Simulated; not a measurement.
Values are calculated unless marked as measured or tabulated.
All-electron atom: Zr+ in [Kr] 5s1 6s2 (not the ground configuration).

Level of theory: Dirac Kohn-Sham, PBEsol, spin-unpolarised, spherical densities, point nucleus (a radial shooting solver on a logarithmic mesh with Libxc functionals).

Energy parts (eV):
| part | energy |
|---|---|
| total | -97847.922 |
| kinetic | 101114.907 |
| electron-nucleus | -235400.229 |
| Hartree | 39465.732 |
| exchange-correlation | -3028.332 |

Orbitals (lengths in bohr, moments of r in powers of bohr; r(max) is where P^2 peaks; r(90%) holds 90 % of the orbital's charge):
| orbital | occ. | eigenvalue (eV) | <1/r> | r(max) | r(90%) |
|---|---|---|---|---|---|
| 1s1/2 | 2 | -17827.51 | 41.24 | 0.02415 | 0.0664 |
| 2s1/2 | 2 | -2489.284 | 9.336 | 0.1371 | 0.251 |
| 2p1/2 | 2 | -2280.978 | 9.312 | 0.1070 | 0.227 |
| 2p3/2 | 4 | -2195.216 | 8.910 | 0.1106 | 0.233 |
| 3s1/2 | 2 | -426.1798 | 3.159 | 0.4085 | 0.679 |
| 3p1/2 | 2 | -348.6756 | 3.055 | 0.3963 | 0.690 |
| 3p3/2 | 4 | -335.0043 | 2.959 | 0.4055 | 0.705 |
| 3d3/2 | 4 | -198.2856 | 2.756 | 0.3455 | 0.725 |
| 3d5/2 | 6 | -195.7854 | 2.731 | 0.3482 | 0.730 |
| 4s1/2 | 2 | -75.4231 | 1.137 | 1.072 | 1.74 |
| 4p1/2 | 2 | -54.1514 | 1.024 | 1.150 | 1.93 |
| 4p3/2 | 4 | -52.2573 | 0.9986 | 1.174 | 1.97 |
| 5s1/2 | 1 | -16.7651 | 0.4464 | 2.665 | 4.24 |
| 5p1/2 | 0 | -11.7865 | 0.3767 | 3.071 | 5.07 |
| 5p3/2 | 0 | -11.4951 | 0.3688 | 3.129 | 5.16 |
| 6s1/2 | 2 | -5.8889 | 0.2082 | 6.039 | 8.64 |

The highest occupied level is 6s1/2 at -5.889 eV. The configuration is held as typed, so some empty levels lie below it. The density falls to 0.001 e/bohr^3 at r = 6.26 bohr.

Run time: the run behind this took 0.15 s of wall time on one thread (processor not recorded).
